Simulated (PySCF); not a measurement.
**Substituent effects on chemical shifts**

Parent skeleton `[F:1][SiH:2]1[CH2:3][CH2:4][C:5](=[S:6])[CH2:7]1`; one hydrogen on atom 4 is replaced by X. Hydrogens on one atom are averaged.

Level of theory: σ from GIAO-PBE0/pcSseg-1, GFN2-xTB geometry, in PySCF 2.14 (no solvent model, relativity neglected, a single conformation, equivalent nuclei averaged).

References, each an isolated molecule treated in the same way: $^{19}$F against CFCl3; $^{29}$Si, $^{13}$C, $^{1}$H against TMS; $^{33}$S vs CS2.

**Question.** Order these by the shift of C5, most shielded first.
A. X = C(S)CH3
B. X = CH3
C. X = CHF2
D. X = C2H5
E. X = isopropenyl
F. X = ethynyl

**Answer.** A (268.6 ppm), F (275.5 ppm), E (278.5 ppm), C (281.0 ppm), D (284.2 ppm), B (286.8 ppm).

**Question.** Order these by the shift of F1, most shielded first.
A. X = isopropenyl
B. X = nPr
C. X = CHF2

**Answer.** B (-201.8 ppm), A (-200.2 ppm), C (-191.9 ppm).

**Question.** Order these by the shift of H(Si2), most shielded first.
A. X = C(S)CH3
B. X = CH3
C. X = isopropenyl
D. X = CHF2

**Answer.** A (5.35 ppm), C (5.54 ppm), D (5.68 ppm), B (5.84 ppm).

Unscaled 19F shifts against computed CFCl3 carry errors that often reach 10 to 50 ppm.

Time and hardware: 9 timed runs behind this (PBE0/pcSseg-1 NMR shielding; inputs of 16 to 23 atoms) needed 76 s to 2.4 min of wall time each (median 99 s), on one thread of Arm Neoverse N1. The hosts were shared with other jobs.
